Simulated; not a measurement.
Results of a calculation; reference values are marked as such.
Cm56+, configuration [Ar] 3d10 4s1 4p6 4d4 5p1 (not the ground configuration).

Level of theory: non-relativistic Kohn-Sham, PBEsol, spin-polarised, spherical densities, point nucleus; open shells are filled with parallel spins first (spin-orbit coupling, left out, can overturn this in heavy ions); relativity is left out, which matters for an element this heavy (a radial shooting solver on a logarithmic mesh with Libxc functionals).

Energy parts (eV):
| part | energy |
|---|---|
| total | -705638.44 |
| kinetic | 705568.51 |
| electron-nucleus | -1537321.93 |
| Hartree | 135196.72 |
| exchange-correlation | -9081.75 |

Orbitals (lengths in bohr, moments of r in powers of bohr):
| orbital | occ. | eigenvalue (eV) | <r^2> |
|---|---|---|---|
| 1s up | 1 | -112796.2 | 0.0003313 |
| 1s down | 1 | -112793.8 | 0.0003313 |
| 2s up | 1 | -22263.23 | 0.005060 |
| 2s down | 1 | -22254.62 | 0.005060 |
| 2p up | 3 | -21673.15 | 0.003711 |
| 2p down | 3 | -21665.88 | 0.003710 |
| 3s up | 1 | -7840.825 | 0.02937 |
| 3s down | 1 | -7834.322 | 0.02931 |
| 3p up | 3 | -7561.192 | 0.02665 |
| 3p down | 3 | -7554.954 | 0.02661 |
| 3d up | 5 | -7048.530 | 0.01998 |
| 3d down | 5 | -7041.209 | 0.01996 |
| 4s up | 1 | -3802.297 | 0.1091 |
| 4s down | 0 | -3781.231 | 0.1093 |
| 4p up | 3 | -3673.261 | 0.1063 |
| 4p down | 3 | -3652.040 | 0.1064 |
| 4d up | 4 | -3443.993 | 0.09796 |
| 4d down | 0 | -3422.676 | 0.09805 |
| 4f up | 0 | -3161.069 | 0.07821 |
| 4f down | 0 | -3143.573 | 0.07792 |
| 5s up | 0 | -2236.276 | 0.3022 |
| 5s down | 0 | -2222.875 | 0.3032 |
| 5p up | 1 | -2171.517 | 0.3023 |
| 5p down | 0 | -2158.190 | 0.3033 |

The highest occupied level is 5p up at -2171.5 eV. The configuration is held as typed, so some empty levels lie below it. The electron density at the nucleus is 6.372e+05 e/bohr^3.

Cost: the calculation behind this took 0.16 s of wall time on one thread (processor not recorded).
